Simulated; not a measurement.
## What each rung costs, and what it gives

Saddle point of CH6O2SSi, singlet (CH₄OSSi ([OH][C]([SiH3])[S]) + H₂O → CH₄OSSi ([O][C]([SiH3])[SH]) + H₂O; bonds formed: H1–O7, S5–H6; bonds broken: H1–O2, H6–O7), PBE0-D4/def2-TZVP structure:

H1  (-0.677, -1.563, -0.825)
O2  (-0.947, -0.542, 0.072)
C3  (0.078, 0.170, 0.187)
Si4  (-0.035, 1.653, 1.391)
S5  (1.549, -0.098, -0.644)
H6  (0.826, -1.422, -1.354)
O7  (-0.094, -2.167, -1.507)
H8  (-1.153, 2.516, 0.935)
H9  (1.239, 2.408, 1.404)
H10  (-0.340, 1.113, 2.740)
H11  (-0.446, -2.070, -2.399)
(Å)

Barriers are electronic and count from the start structure reached by relaxing down the imaginary mode.

Program: an electronic-structure code. Basis: as named in each row. Cores are frozen in the correlated methods. B3LYP uses VWN-RPA correlation. Extrapolation: Hartree–Fock as exp(−7.88 √X), correlation as X^−2.97.

Times are rough, for one single point on 8 threads of a shared host (AMD EPYC 7R43).

The estimate by CCSD(T) at an estimated basis limit (MP2 extrapolated from triple and quadruple zeta, plus CCSD(T) − MP2 in triple zeta) is 15.19 kcal/mol.

```csv
method,basis,time (s),barrier (kcal/mol),method less estimate
HF,STO-3G,under 1,10.34,-4.85
PBE-D4,STO-3G,under 1,-24.28,-39.47
SPW92,def2-SVP,under 1,0.86,-14.33
B3LYP-D4,6-31G,under 1,10.68,-4.51
PBE-D4,def2-SVP,under 1,5.26,-9.93
PBE0-D4,def2-SVP,under 1,9.26,-5.93
SPW92,def2-TZVPP,under 1,3.22,-11.97
PBE-D4,def2-TZVPP,1,7.62,-7.57
BLYP-D4,def2-TZVPP,1,9.98,-5.21
PBE0-D4,def2-TZVPP,2,11.17,-4.02
B3LYP-D4,def2-TZVPP,2,12.66,-2.53
BHLYP-D4,def2-TZVPP,2,16.88,1.69
CAM-B3LYP-D4,def2-TZVPP,2,13.37,-1.82
wB97M-V,def2-SVP,2,12.51,-2.68
r2SCAN-D4,def2-TZVPP,2,9.06,-6.13
r2SCAN0-D4,def2-TZVPP,3,12.02,-3.17
RPA on PBE,def2-TZVPP,3,14.25,-0.94
CCSD(T),def2-SVP,3,14.53,-0.66
B2PLYP,def2-TZVPP,4,13.56,-1.63
PBE-QIDH,def2-TZVPP,4,13.41,-1.78
wB97X-V,def2-TZVPP,4,13.78,-1.41
B97M-V,def2-TZVPP,4,13.58,-1.61
wB97M-V,def2-TZVPP,4,14.68,-0.51
MP2,def2-QZVPP,13,13.55,-1.64
CCSD(T),def2-TZVPP,85,15.02,-0.17
```

All methods are single points on the PBE0-D4 structures; a negative value means that the method puts the saddle structure below the start.

The T1 diagnostic stays at or below 0.018.

Labels in which every atom is bracketed show which atoms are joined, not bond orders.
